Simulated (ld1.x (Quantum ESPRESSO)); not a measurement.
# Pu: excitation energies, all-electron against TM

* Element: plutonium
* Generator: ld1.x (Quantum ESPRESSO) 7.5
* Type: norm-conserving Troullier–Martins (Kleinman–Bylander form)
* Functional: PBEsol
* Relativity: scalar-relativistic
* Frozen core: [Xe] 4f14 5d10 6s2
* Valence charge: 14
* Reference configuration: 5f6 6p6 6d0 7s0 7p0 (charge +2)
* Partial waves: 6p (bound): rc 1.86 bohr; 6d (bound, empty): rc 3.42 bohr; 5f (bound): rc 1.26 bohr; 7s (bound, empty): rc 2.62 bohr
* Local potential: the s channel
* Core correction: a·sin(br)/r model core inside 1.00 bohr

Energies are relative to the spin-unpolarised reference configuration 5f6 6p6 6d0 7s0 7p0; without spin polarisation the order of configurations can differ from experiment.

(1) Give the all-electron excitation energy and the error of the potential for: 5f6 6p6 6d0 7s2 7p0; 5f6 6p6 6d0 7s1 7p0; 5f5 6p6 6d0 7s0 7p0; 5f4 6p6 6d0 7s0 7p0; 5f6 6p6 6d1 7s1 7p0; 5f6 6p6 6d0 7s1 7p1; 5f7 6p6 6d0 7s0 7p0.

Levels in the configuration 5f7 6p6 6d0 7s0 7p0:

| level | all-electron (eV) | pseudo (eV) |
| --- | --- | --- |
| 5f | -4.521 | -4.156 |
| 6p | -25.609 | -25.556 |

## Answers

(1)

```csv
valence configuration,charge,ΔE all-electron (eV),error AE − PS (meV)
5f6 6p6 6d0 7s2 7p0,0,-18.004,+23
5f6 6p6 6d0 7s1 7p0,+1,-11.649,+8.3
5f5 6p6 6d0 7s0 7p0,+3,21.688,-421
5f4 6p6 6d0 7s0 7p0,+4,57.377,-1849
5f6 6p6 6d1 7s1 7p0,0,-15.433,+6.5
5f6 6p6 6d0 7s1 7p1,0,-14.961,-136
5f7 6p6 6d0 7s0 7p0,+1,-9.630,-302
```

These tests converged, but a pseudo level misses the all-electron one widely, so the file describes the atom poorly there or has found another state: 5f4 6p6 6d0 7s0 7p0: empty 7s by 3.2 eV (a node warning on the way).

Timing: the calculation behind this took 2.6 s on one thread (processor not recorded).
